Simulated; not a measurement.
All-electron atom: Ne in [He] 2s2 2p4 3d2 (not the ground configuration). All-electron calculation, Dirac Kohn-Sham, PBE, spin-unpolarised, spherical densities, finite nucleus; open shells are shared between the two j in proportion to 2j + 1; Fermi nuclear charge, rms radius 3.0055 fm. Program: a radial shooting solver on a logarithmic mesh with Libxc functionals.

Unscreened Slater integrals over Kohn-Sham orbitals (cm^-1). Large and small components are both included. Empty in this configuration: 3s1/2.

integral          value
F0(3d5/2,3d5/2)   31848
F2(3d5/2,3d5/2)   15841
F4(3d5/2,3d5/2)   10122
F0(3d5/2,3d3/2)   31849
F2(3d5/2,3d3/2)   15842
G2(3d5/2,3d3/2)   15841
G4(3d5/2,3d3/2)   10122
F0(3d5/2,2p3/2)   42931
F2(3d5/2,2p3/2)  2787.7
G1(3d5/2,2p3/2)  979.75
G3(3d5/2,2p3/2)  542.69
F0(3d5/2,2p1/2)   42931
G3(3d5/2,2p1/2)  539.68
F0(3d5/2,3s1/2)   40042
G2(3d5/2,3s1/2)   12133
F0(3d3/2,3d3/2)   31850
F2(3d3/2,3d3/2)   15842
F0(3d3/2,2p3/2)   42934
F2(3d3/2,2p3/2)  2788.5
G1(3d3/2,2p3/2)  980.04
G3(3d3/2,2p3/2)  542.84
F0(3d3/2,2p1/2)   42934
G1(3d3/2,2p1/2)  974.94
F0(3d3/2,3s1/2)   40044
G2(3d3/2,3s1/2)   12134
F0(2p3/2,2p3/2)  248720
F2(2p3/2,2p3/2)  113410
F0(2p3/2,2p1/2)  248970
G2(2p3/2,2p1/2)  113450
F0(2p3/2,3s1/2)   85422
G1(2p3/2,3s1/2)  5959.6
F0(2p1/2,2p1/2)  249230
F0(2p1/2,3s1/2)   85437
G1(2p1/2,3s1/2)  5953.8
F0(3s1/2,3s1/2)   64004

Cost: the calculation behind this took 0.11 s of wall time on one thread (processor not recorded).
